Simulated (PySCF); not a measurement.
C5H6NO2S (charge -1).
Structure used (GFN2-xTB), in Å, numbered top down from 1:
```xyz
15
C5H6NO2S angstrom
C     -0.1351   -0.2817    2.6725
N     -0.0724   -0.9616    1.6008
C     -0.1502   -0.3970    0.3563
C     -0.0664   -1.2429   -0.7003
C     -0.3659   -0.9955   -2.1264
O      0.1399   -0.1534   -2.8569
S     -1.6091   -2.0844   -2.5318
O     -0.3471    0.9785    0.3018
C      0.5501    1.7067   -0.5097
H     -0.2744    0.7995    2.7234
H     -0.0442   -0.8139    3.6097
H      0.0391   -2.2853   -0.4355
H      0.2041    2.7411   -0.4855
H      1.5695    1.6555   -0.1019
H      0.5578    1.3423   -1.5383
```

Computed at PBE0/pcSseg-1 (PySCF, non-relativistic), with Q(14N) = 0.02044 b, Q(17O) = −0.0256 b, Q(33S) = −0.0678 b: N2, 14N (I = 1): χzz = -5.680 MHz, η = 0.482; O6, 17O (I = 5/2): χzz = 9.836 MHz, η = 0.040; S7, 33S (I = 3/2): χzz = -27.27 MHz, η = 0.903; O8, 17O (I = 5/2): χzz = -11.95 MHz, η = 0.913.

Problem. Find the zero-field quadrupole resonance frequencies of 14N at N2.

Solution. From ν± = (3/4)|χ|(1 ± η/3) and ν0 = |χ|η/2: ν+ 4.943 MHz, ν− 3.576 MHz, ν0 1.368 MHz (imine nitrogen).

Problem. Find the zero-field quadrupole resonance frequencies of 17O at O6.

Solution. From the eigenvalues of H = χ/[4I(2I − 1)] × [3Iz² − I(I + 1) + η(Ix² − Iy²)], steps between neighbouring levels, labelled as for η = 0: ±1/2↔±3/2 1.478 MHz, ±3/2↔±5/2 2.950 MHz (oxygen bonded to C).

Problem. Where would the pure quadrupole (NQR) lines of 33S at S7 fall for the rigid, isolated species?

Solution. From ν = (|χ|/2)√(1 + η²/3): ν = 15.38 MHz (sulfur bonded to C).

Problem. Find the zero-field quadrupole resonance frequencies of 17O at O8.

Solution. From the eigenvalues of H = χ/[4I(2I − 1)] × [3Iz² − I(I + 1) + η(Ix² − Iy²)], steps between neighbouring levels, labelled as for η = 0: ±1/2↔±3/2 2.982 MHz, ±3/2↔±5/2 3.206 MHz (ether oxygen).

In a crystal, neighbours and librations shift these lines. The pcSseg-1 basis has no diffuse functions, a weakness for an anion. GFN2-xTB bond lengths can be off by several hundredths of an ångström, more for odd bonds, and the gradients follow them. The basis is small and wasn't made for field gradients, so the couplings can be 20 % off.

These values come from a run that also computed NMR shieldings. Time: 37 s; peak memory 0.86 GiB. Hardware: one thread of an Arm Neoverse V1, shared host.

One conformer stands for the species.
